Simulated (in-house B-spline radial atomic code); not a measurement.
Successive ionisation energies of radon; each step leads to the configuration of the next row (after the last: [Kr] 4d10 4f5/2(2)). Dirac energy differences include first-order Breit, QED and recoil terms. NIST's values go from ground level to ground level; the uncertainty of those that are theory runs from under 0.1 % in few-electron ions to several per cent in heavy many-electron ones. Computed with a radial B-spline atomic code at the basis-set limit: Dirac-Hartree-Fock, jj configuration that fills j = l - 1/2 first, finite nuclei.

A number in brackets counts the electrons of a j subshell.

```json
{"ion": "Rn28+", "configuration": "[Kr] 4d10 4f5/2(6) 4f7/2(6)", "ionisation energy (eV)": "1008.9", "tabulated value (eV)": "980", "tabulated kind": "tabulated theory", "computed minus tabulated (eV)": "28.9", "highest orbital": "4f7/2", "largest mean radius (bohr)": "0.38836"}
{"ion": "Rn29+", "configuration": "[Kr] 4d10 4f5/2(6) 4f7/2(5)", "ionisation energy (eV)": "1065.4", "tabulated value (eV)": "1050", "tabulated kind": "tabulated theory", "computed minus tabulated (eV)": "15.4", "highest orbital": "4f7/2", "largest mean radius (bohr)": "0.38572"}
{"ion": "Rn30+", "configuration": "[Kr] 4d10 4f5/2(6) 4f7/2(4)", "ionisation energy (eV)": "1123.1", "tabulated value (eV)": "1110", "tabulated kind": "tabulated theory", "computed minus tabulated (eV)": "13.1", "highest orbital": "4f7/2", "largest mean radius (bohr)": "0.38308"}
{"ion": "Rn31+", "configuration": "[Kr] 4d10 4f5/2(6) 4f7/2(3)", "ionisation energy (eV)": "1181.8", "tabulated value (eV)": "1180", "tabulated kind": "tabulated theory", "computed minus tabulated (eV)": "1.8", "highest orbital": "4f7/2", "largest mean radius (bohr)": "0.38046"}
{"ion": "Rn32+", "configuration": "[Kr] 4d10 4f5/2(6) 4f7/2(2)", "ionisation energy (eV)": "1241.6", "tabulated value (eV)": "1250", "tabulated kind": "tabulated theory", "computed minus tabulated (eV)": "-8.4", "highest orbital": "4f7/2", "largest mean radius (bohr)": "0.37784"}
{"ion": "Rn33+", "configuration": "[Kr] 4d10 4f5/2(6) 4f7/2(1)", "ionisation energy (eV)": "1302.4", "tabulated value (eV)": "1310", "tabulated kind": "tabulated theory", "computed minus tabulated (eV)": "-7.6", "highest orbital": "4f7/2", "largest mean radius (bohr)": "0.37524"}
{"ion": "Rn34+", "configuration": "[Kr] 4d10 4f5/2(6)", "ionisation energy (eV)": "1380.1", "tabulated value (eV)": "1390", "tabulated kind": "tabulated theory", "computed minus tabulated (eV)": "-9.9", "highest orbital": "4f5/2", "largest mean radius (bohr)": "0.37266"}
{"ion": "Rn35+", "configuration": "[Kr] 4d10 4f5/2(5)", "ionisation energy (eV)": "1443.4", "tabulated value (eV)": "1460", "tabulated kind": "tabulated theory", "computed minus tabulated (eV)": "-16.6", "highest orbital": "4f5/2", "largest mean radius (bohr)": "0.36989"}
{"ion": "Rn36+", "configuration": "[Kr] 4d10 4f5/2(4)", "ionisation energy (eV)": "1507.7", "tabulated value (eV)": "1520", "tabulated kind": "tabulated theory", "computed minus tabulated (eV)": "-12.3", "highest orbital": "4f5/2", "largest mean radius (bohr)": "0.36714"}
{"ion": "Rn37+", "configuration": "[Kr] 4d10 4f5/2(3)", "ionisation energy (eV)": "1573.1", "tabulated value (eV)": "1590", "tabulated kind": "tabulated theory", "computed minus tabulated (eV)": "-16.9", "highest orbital": "4f5/2", "largest mean radius (bohr)": "0.36441"}
```

Run times: 11 timed runs behind this took 0.47 to 1.6 s of wall time each (median 0.67 s), on one thread (processor not recorded).
